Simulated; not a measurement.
Task: Po4+, 80 electrons, occupied as [Kr] 4d10 4f14 5s2 5p4 5d10 6s2 7s2 (not the ground configuration). Method: scalar-relativistic Kohn-Sham, PBE, spin-polarised, spherical densities, finite nucleus; open shells are filled with parallel spins first (spin-orbit coupling, left out, can overturn this in heavy ions); Fermi nuclear charge, rms radius 5.5628 fm; computed with a radial shooting solver on a logarithmic mesh with Libxc functionals. Some entries of the table are withheld. Estimate them.

| orbital | occ. | eigenvalue (hartree) | <r^2> (bohr^2) |
|---|---|---|---|
| 1s up | 1 | -3428.120 | 0.0003356 |
| 1s down | 1 | -3428.106 | 0.0003356 |
| 2s up | 1 | -620.9110 | 0.005075 |
| 2s down | 1 | -620.9035 | 0.005075 |
| 2p up | 3 | -530.2615 | 0.004358 |
| 2p down | 3 | -530.2501 | 0.004358 |
| 3s up | 1 | -152.6554 | 0.03258 |
| 3s down | 1 | -152.6467 | 0.03258 |
| 3p up | 3 | -126.8319 | 0.03395 |
| 3p down | 3 | -126.8220 | 0.03395 |
| 3d up | 5 | -101.2352 | 0.02814 |
| 3d down | 5 | -101.2253 | 0.02814 |
| 4s up | 1 | -37.47017 | 0.1545 |
| 4s down | 1 | -37.45448 | 0.1544 |
| 4p up | 3 | -29.00356 | 0.1774 |
| 4p down | 3 | -28.98740 | 0.1773 |
| 4d up | 5 | -19.43186 | 0.1975 |
| 4d down | 5 | -19.41328 | 0.1973 |
| 4f up | 7 | -8.92337 | 0.2173 |
| 4f down | 7 | -8.90044 | 0.2164 |
| 5s up | 1 | -8.77395 | 0.7169 |
| 5s down | 1 | -8.69169 | 0.7177 |
| 5p up | 3 | -6.30797 | 0.9130 |
| 5p down | 1 | -6.22773 | 0.9179 |
| 5d up | 5 | -3.49382 | 1.362 |
| 5d down | 5 | -3.43060 | 1.383 |
| 6s up | 1 | -2.43695 | (1) |
| 6s down | 1 | -2.42439 | (2) |
| 6p up | 0 | -1.80309 | (3) |
| 6p down | 0 | -1.79411 | (4) |
| 6d up | 0 | (5) | 8.639 |
| 6d down | 0 | (6) | 8.730 |
| 7s up | 1 | -1.05416 | 13.22 |
| 7s down | 1 | -1.05098 | 13.29 |

Result: 
(1) 6s up <r^2> (bohr^2): 3.409
(2) 6s down <r^2> (bohr^2): 3.434
(3) 6p up <r^2> (bohr^2): 4.787
(4) 6p down <r^2> (bohr^2): 4.824
(5) 6d up eigenvalue (hartree): -1.12223
(6) 6d down eigenvalue (hartree): -1.11590

The calculation behind this needed 0.4 s (wall time) on one thread (processor not recorded).
